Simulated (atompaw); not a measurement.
# Building the PAW (atompaw) potential for iron (Fe) (PBE, scalar-relativistic).

atompaw 4.2.0.5 input, output lines left out:

```
Fe 26
GGA-PBE scalarrelativistic loggrid 1500 logderivrange -9 5 351
4 4 3 0 0 0
4 1 0
3 2 6
0 0 0
c
c
v
v
c
v
v
v
2
1.80 1.60 1.25 1.15
n
n
y
0.1
n
custom rrkj gramschmidtortho sinc
bessel
0.90
1.30
1.45
1.80
1.80
1.60
```

All-electron outer shells of the reference configuration (PBE, scalar-relativistic, ld1.x):

```
shell  level (eV)  outermost node (bohr)  outermost maximum (bohr)
   2s     -819.73                   0.08                      0.22
   2p     -698.45                      –                      0.18
   3s      -94.02                   0.33                      0.70
   3p      -60.04                   0.30                      0.72
   3d       -7.50                      –                      0.71
   4s       -5.29                   1.00                      2.41
   4p       -1.33                   1.10                      3.33
```

What the tests gave:

* Cutoffs needed: 55 Ry and 100 Ry (the cutoffs (Ry, on a coarse ladder) from which the occupation-weighted sum of valence levels, in a spherical-Bessel basis at the reference potential, stays within 10 and 1 mRy of its value at 400 Ry)
* Ghost test: no extra level below or beside the all-electron valence levels (s, p, d, f tested) (spherical-Bessel basis up to 400 Ry, 20 bohr box)
* Lowest eigenvalue of the overlap operator: 0.07 (s channel)
* Overlap eigenvalues printed by atompaw (projector basis): 0.00907, 0.116, 1.06, 9.95, 49.2, 629
* Share of each valence orbital outside the PAW sphere: 3s 1 %, 4s 87 %, 3p 2 %, 4p 96 %, 3d 14 %

Generation and tests took about 8.5 s on one core of a shared server CPU.
